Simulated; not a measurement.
Reaction (ligand exchange at a Ga–C bond): `CB[CH2][GaH2]` + `[AsH3]` → `[GaH2][AsH2]` + `CBC`

Isolated molecules relaxed with PBE0-D4/def2-TZVP; ΔE leaves out vibrations. CCSD(T)/CBS is the MP2 limit (def2-TZVPP, def2-QZVPP) plus CCSD(T) − MP2 in def2-TZVPP, frozen cores. DFT in def2-TZVPP. For As, Ga outer-core shells are correlated without core-valence functions, which leaves a few kJ/mol of doubt a bond. Scalar relativity is left out up to krypton. Each species was taken in one conformer, which may not be the lowest.

`CB[CH2][GaH2]`:

Cartesian coordinates in Å:
```
C -1.303 -0.815 -0.885
B 0.229 -0.548 -0.707
C 0.900 -0.372 0.653
Ga 0.714 1.584 1.013
H -1.760 -0.090 -1.569
H -1.432 -1.785 -1.383
H -1.880 -0.834 0.043
H 0.898 -0.417 -1.702
H 1.975 -0.558 0.692
H 0.364 -0.825 1.493
H 1.952 2.527 0.812
H -0.658 2.134 1.541
```

`[AsH3]`:

```xyz
4

As   -0.528    0.206   -0.289
H     0.744   -0.187   -1.027
H     0.253    1.021    0.732
H    -0.469   -1.040    0.584
```

`[GaH2][AsH2]`:

```xyz
6

Ga   -0.546   -0.277    0.826
As    0.942   -0.374   -1.070
H     0.039    0.036    2.249
H    -2.062   -0.638    0.634
H     1.666    0.900   -0.664
H    -0.040    0.353   -1.974
```

`CBC`:

Z-matrix (Å, degrees):
```
C
B 1 1.558
H 1 1.093 2 113.7
H 1 1.102 2 105.5 3 114.6
H 1 1.092 2 115.1 3 -128.0
C 2 1.557 1 123.5 3 143.0
H 2 1.204 1 118.3 3 -36.9
H 6 1.102 2 105.4 1 -101.6
H 6 1.093 2 113.8 1 143.8
H 6 1.093 2 115.0 1 15.7
```

| level | ΔE (kJ/mol) |
| --- | --- |
| PBE-D4 | -45.6 |
| ωB97X-V | -44.7 |
| PBE0 | -50.3 |
| CCSD/def2-TZVPP | -42.1 |

Q: What does CCSD(T)/CBS give? (Best estimate.)

A: the program gave: -41.2 kJ/mol. The listed levels differ from it by -4.4, -3.5, -9.1, -0.9 kJ/mol.

Largest T1 diagnostic among the species: 0.012.

In def2-TZVPP, CCSD(T) changes the Hartree–Fock value by +16.3 kJ/mol (the triples alone add +2.3 kJ/mol) and MP2 changes it by +16.3 kJ/mol. The D4 term adds +4.6 kJ/mol with B3LYP and +2.6 kJ/mol with PBE0; it sums over pairs of atoms, weighted by their polarisabilities, and B3LYP, whose exchange is more repulsive, gets the larger term.

B3LYP here is the variant with VWN-RPA as its local correlation; programs differ in this.

CCSD(T)/CBS has its own doubt, a few kJ/mol and more with outer-core shells, so smaller differences from it don't rank the levels.

Wall times of runs on species here (4 to 12 atoms): PBE-D4/def2-TZVPP single point (4 runs), 0.35 to 2.7 s each on 2 to 4 threads; PBE0-D4/def2-TZVPP single point (4 runs), 0.35 to 3 s each on 2 to 4 threads; MP2/def2-QZVPP single point (3 runs), 13 to 26 s each on 2 to 4 threads; PBE0-D4/def2-TZVP relaxation (4 runs), 1.4 to 67 s each on 2 to 4 threads; PBE0-D4/def2-TZVP vibrational analysis (3 runs), 4.7 to 88 s each on 2 threads; CCSD(T)/def2-QZVPP single point, 2.5 min on 2 threads. They ran on AMD EPYC 7B13 or Arm Neoverse V1 (where recorded). Some hosts were shared with other jobs. The program was a development build.
